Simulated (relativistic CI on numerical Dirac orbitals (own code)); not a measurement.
Line list: Electric-dipole lines, Bh100+

Calculated at this level of theory: Dirac-Coulomb-Breit CI, orbitals from a KLI potential per configuration, model QED, unscaled Slater integrals (own radial code, finite nucleus).

Configuration list (outside the closed core 1s2): 2s2.2p3, 2s.2p4, 2p5, 2s2.2p2.3s, 2s2.2p2.3p, 2s2.2p2.3d, 2p4.3s, 2p4.3p, 2s.2p3.3s, 2p4.3d, 2s.2p3.3p, 2s2.2p2.4s, 2s2.2p2.4p, 2s.2p3.3d, 2s2.2p2.4d, 2s2.2p.3s2. Levels of other configurations are missing.

| λ vac (nm) | Lower | Upper | A (s⁻¹) | log gf | S velocity/length |
| --- | --- | --- | --- | --- | --- |
| 0.04237 | 2s2.2p3 2P°_3/2 [1] | 2s2.2p2.3d 2D_3/2 [54] | 8.36e+15 | -0.05 | 0.99 |
| 0.04238 | 2s2.2p3 2P°_3/2 [1] | 2s2.2p2.3d 2D_5/2 [53] | 1.01e+16 | 0.21 | 0.99 |
| 0.04431 | 2s2.2p3 2D°_5/2 [3] | 2s2.2p2.4d 2F_7/2 [146] | 3.61e+15 | -0.07 | 0.99 |
| 0.04569 | 2s2.2p3 2D°_5/2 [3] | 2s.2p3.3p 2F_7/2 [107] | 2.93e+15 | -0.13 | 0.99 |
| 0.05862 | 2s2.2p3 4S°_3/2 [2] | 2s2.2p2.3d 4P_5/2 [64] | 6.75e+15 | 0.32 | 1.00 |
| 0.05863 | 2s2.2p3 2D°_5/2 [3] | 2s2.2p2.3d 2F_7/2 [66] | 1.10e+16 | 0.66 | 1.00 |
| 0.05867 | 2s2.2p3 4S°_3/2 [2] | 2s2.2p2.3d 2P_3/2 [62] | 4.37e+15 | -0.04 | 0.99 |
| 0.05870 | 2s2.2p3 2D°_5/2 [3] | 2s2.2p2.3d 2F_5/2 [63] | 3.44e+15 | 0.03 | 0.99 |
| 0.05881 | 2s.2p4 4P_5/2 [5] | 2s.2p3.3d 4D°_7/2 [80] | 9.24e+15 | 0.58 | 1.00 |
| 0.05882 | 2s.2p4 4P_5/2 [5] | 2s.2p3.3d 2D°_5/2 [79] | 5.19e+15 | 0.21 | 0.99 |
| 0.05883 | 2s2.2p3 2P°_3/2 [1] | 2s2.2p2.3d 2D_5/2 [18] | 6.87e+15 | 0.33 | 1.00 |
| 0.05887 | 2s2.2p3 2P°_1/2 [4] | 2s2.2p2.3d 2D_3/2 [71] | 6.51e+15 | 0.13 | 1.00 |
| 0.05888 | 2s.2p4 2S_1/2 [6] | 2s.2p3.3d 2P°_3/2 [85] | 4.61e+15 | -0.02 | 0.99 |
| 0.05891 | 2s.2p4 2P_3/2 [7] | 2s.2p3.3d 2D°_5/2 [84] | 9.69e+15 | 0.48 | 1.00 |
| 0.13054 | 2s2.2p3 2D°_5/2 [3] | 2s.2p4 2D_3/2 [13] | 8.75e+14 | -0.05 | 0.99 |
| 0.13114 | 2s2.2p3 2P°_3/2 [1] | 2s.2p4 2P_3/2 [7] | 1.08e+15 | 0.05 | 1.02 |
| 0.13205 | 2s.2p4 2P_3/2 [7] | 2p5 2P°_3/2 [15] | 1.06e+15 | 0.04 | 1.00 |
| 0.13247 | 2s2.2p3 2D°_5/2 [3] | 2s.2p4 2D_5/2 [12] | 4.96e+14 | -0.11 | 1.01 |
| 0.16508 | 2s2.2p2.3p 2P°_3/2 [16] | 2s2.2p2.4d 2D_5/2 [41] | 7.15e+14 | 0.24 | 0.99 |
| 0.45410 | 2s2.2p2.3s 2D_5/2 [20] | 2s2.2p2.3p 2F°_7/2 [45] | 8.36e+13 | 0.32 | 1.03 |

Terms are leading LS components. Brackets give the number of a level in order of energy, since labels repeat. The list gives strong lines, with weight on those to low levels, among the lowest 149 of 331 levels, so that lines to higher ones, which can be the strongest, are missing. Levels whose partners in the same complex of configurations lie outside the list can be far off, and so can their lines. Rates are taken at the computed energies, electric ones in the length gauge. A velocity-to-length ratio far from 1 marks an uncertain rate.

At this charge energies of transitions that change n are usually good to better than 1 %, and those within a shell (Δn = 0) to a few per cent.

LS names give the leading component of a level, which can be under half, so a name can repeat, a term be missing and a line seem to break the LS rules.

Time and hardware: the calculation behind this took 0.7 s of wall time on one thread (processor not recorded).
